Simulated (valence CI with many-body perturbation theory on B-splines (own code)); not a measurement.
Results of a calculation; reference values are marked as such.
**Hyperfine factors and g values of Cm¹⁴⁺**

Method: configuration interaction combined with many-body perturbation theory (CI+MBPT): four valence electrons over a frozen Dirac-Fock core [Xe] 4f14 5d10, radial functions for each j: 7 s, 7 p, 7 d, 7 f, 4 g, 2 h, with the one-electron correlation potential Σ1, the two-electron term Σ2, the three-electron term Σ3, Breit, model QED; selected CI, second order for the rest, scaled by the run's own slope (own B-spline code, finite nucleus).

No measured levels were compared; by estimate terms of the open shell hold to a few per cent of their energy, and close levels can change places; configurations with another count of f electrons can be misplaced by thousands of cm⁻¹. Among the levels kept, up to 290 cm⁻¹ of a level comes from second order outside the variational space, and about a tenth of that is noise between levels of different J, which matters for small intervals.

A/g_I is the dipole constant over the nuclear g factor μ/I (μ in nuclear magnetons, uniformly magnetised nucleus), B/Q the quadrupole constant per barn. Both hold the static response of the core; the bare values leave it out. Large factors of s and p1/2 electrons are usually good to 5 to 10 %; those of open d and f shells near neutrality can be off by tens of per cent, and small factors of p3/2, d and f electrons come from cancelling terms and can be off by a factor of two or in sign, in half-filled shells by more. B is blank for J = 1/2, where it vanishes, and for nearly pure S terms. Energies count from the lowest level. Levels with J = 0 are left out.

Levels are named by their leading jj configuration (3d3/2^4 stands for four electrons in 3d with j = 3/2), which in mixed levels can hold well under half, so a name can repeat and another be missing. Letters in brackets count levels of one name in rising energy.

```tsv
Level	E (cm⁻¹)	g	A/g_I (MHz)	A/g_I bare	B/Q (MHz/b)	B/Q bare
(5f5/2 6s^2 6p1/2) J=3	48385	0.829	24400	23200	1400	789
(5f5/2 6s^2 6p1/2) J=2	56492	0.867	-20700	-19200	421	77.0
(5f7/2 6s^2 6p1/2) J=3	68523	1.188	-16200	-14800	633	-104
(5f7/2 6s^2 6p1/2) J=4	70899	1.089	17700	17000	-83.0	-817
(5f5/2^2 6s^2) J=4	114070	0.825	1320	1430	2370	1740
(5f5/2^2 6s^2) J=2	122840	0.731	1420	1180	-768	-549
(5f5/2 5f7/2 6s^2) J=5	127990	1.032	993	1280	2870	1960
(5f5/2 5f7/2 6s^2) J=3	133740	1.083	886	1190	-646	-519
(5f5/2 5f7/2 6s^2) J=4	134580	1.092	1180	1590	321	92.5
(5f7/2^2 6s^2) J=6	139370	1.147	848	1330	3680	2410
(5f5/2 5f7/2 6s^2) J=2	145700	1.130	3240	3350	-316	-72.0
(5f7/2^2 6s^2) J=4	149490	1.131	894	1200	-402	-297
(5f5/2 5f7/2 6s^2) J=1	150710	1.500	-4570	-4060	2660	2230
(5f5/2 5f7/2 6s^2) J=6	156680	1.017	1020	1160	5870	4100
(5f7/2^2 6s^2) J=2	165070	1.310	879	1680	-1740	-1090
(6s^2 6p1/2 6p3/2) J=1	167380	1.500	-21300	-20700	8260	7440
(6s^2 6p1/2 6p3/2) J=2	175070	1.161	37200	34600	13900	12600
(5f5/2 6s^2 6p3/2) J=3	219390	0.973	3080	2870	-2100	-2160
(5f5/2 6s^2 6p3/2) J=2	228050	0.940	2020	2030	-10900	-10000
(5f5/2 6s^2 6p3/2) J=4	228500	1.112	3200	3100	14500	12700
(5f5/2 6s^2 6p3/2) J=1	233510	0.497	-3500	-2320	2700	2300
(5f7/2 6s^2 6p3/2) J=3	239870	1.173	798	1150	-12200	-11500
(5f7/2 6s^2 6p3/2) J=5	240940	1.199	2880	2780	22600	19700
(5f7/2 6s^2 6p3/2) J=4	244640	1.094	2690	2580	5140	4100
(5f7/2 6s^2 6p3/2) J=2	256770	1.047	-1600	-685	6340	5260
(5f5/2 6s 6p1/2^2) J=2	259570	0.615	-67800	-63300	-711	-1010
(5f5/2 6s 6p1/2^2) J=3	263900	1.095	61600	58000	-644	-1050
(5f7/2 6s 6p1/2^2) J=4	279720	1.278	52900	50000	-1490	-2100
(5f7/2 6s 6p1/2^2) J=3	289920	0.989	-41800	-38800	-1620	-2100
(5f5/2^2 6s 6p1/2) J=4 [a]	295690	0.700	-21700	-20300	2930	2250
(5f5/2^2 6s 6p1/2) J=2 [a]	306830	0.554	-30700	-29200	256	385
(5f5/2^2 6s 6p1/2) J=5	308500	0.958	28500	27000	-1370	-1750
(5f5/2 5f7/2 6s 6p1/2) J=3 [a]	315910	1.014	17300	16500	-2080	-1840
(5f5/2^2 6s 6p1/2) J=3 [a]	317280	0.663	-63800	-59900	-2220	-2400
(5f5/2 5f7/2 6s 6p1/2) J=4 [a]	318770	1.019	4190	4300	798	387
(5f5/2 5f7/2 6s 6p1/2) J=5 [a]	319460	1.101	30300	28900	-931	-1350
(5f5/2^2 6s 6p1/2) J=4 [b]	320840	1.106	24500	23500	2330	1920
```

The calculation behind this took 4.7 min of wall time on one thread of Intel Xeon at 2.3 GHz. The host was shared, so the time is rough.
